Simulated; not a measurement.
Species: Md IV. Configuration: [Rn] 5f12. All-electron calculation, scalar-relativistic Kohn-Sham, PBE, spin-polarised, spherical densities, finite nucleus; open shells are filled with parallel spins first (spin-orbit coupling, left out, can overturn this in heavy ions); Fermi nuclear charge, rms radius 5.89 fm (estimated from 0.836 A^(1/3) + 0.57 fm). Program: a radial shooting solver on a logarithmic mesh with Libxc functionals.

Normalised radial functions P(r) = r R(r), r in bohr:

| r | 5f up |
|---|---|
| 0.0004989 | 0.0000 |
| 0.0005807 | 0.0000 |
| 0.0006815 | 0.0000 |
| 0.0007934 | 0.0000 |
| 0.000931 | 0.0000 |
| 0.001084 | 0.0000 |
| 0.001272 | 0.0000 |
| 0.001481 | 0.0000 |
| 0.001738 | 0.0000 |
| 0.002023 | 0.0000 |
| 0.002355 | 0.0000 |
| 0.002764 | 0.0000 |
| 0.003217 | 0.0000 |
| 0.003776 | 0.0000 |
| 0.004395 | 0.0000 |
| 0.005158 | 0.0000 |
| 0.006005 | 0.0000 |
| 0.007047 | 0.0001 |
| 0.008203 | 0.0001 |
| 0.00955 | 0.0002 |
| 0.01121 | 0.0004 |
| 0.01305 | 0.0007 |
| 0.01531 | 0.0011 |
| 0.01782 | 0.0019 |
| 0.02092 | 0.0034 |
| 0.02435 | 0.0056 |
| 0.02858 | 0.0094 |
| 0.03327 | 0.0153 |
| 0.03873 | 0.0245 |
| 0.04545 | 0.0394 |
| 0.05291 | 0.0605 |
| 0.06209 | 0.0928 |
| 0.07228 | 0.1354 |
| 0.08482 | 0.1949 |
| 0.09875 | 0.2656 |
| 0.1159 | 0.3517 |
| 0.1349 | 0.4369 |
| 0.157 | 0.5126 |
| 0.1843 | 0.5625 |
| 0.2146 | 0.5604 |
| 0.2518 | 0.4851 |
| 0.2931 | 0.3335 |
| 0.344 | 0.0940 |
| 0.4004 | -0.1875 |
| 0.4699 | -0.5000 |
| 0.5471 | -0.7661 |
| 0.6369 | -0.9607 |
| 0.7474 | -1.0613 |
| 0.8701 | -1.0567 |
| 1.021 | -0.9668 |
| 1.189 | -0.8299 |
| 1.395 | -0.6625 |
| 1.624 | -0.5044 |
| 1.906 | -0.3555 |
| 2.218 | -0.2390 |
| 2.583 | -0.1499 |
| 3.031 | -0.0841 |
| 3.528 | -0.0438 |
| 4.14 | -0.0193 |
| 4.82 | -0.0076 |
| 5.656 | -0.0023 |
| 6.585 | -0.0006 |
| 7.728 | -0.0001 |
| 8.996 | 0.0000 |

5f up: eigenvalue -36.379 eV, 1 radial node at r = 0.363 bohr, <r> = 1.03 bohr, 90 % of the charge inside 1.63 bohr.

Timing: the calculation behind this took 0.29 s of wall time on one thread (processor not recorded).
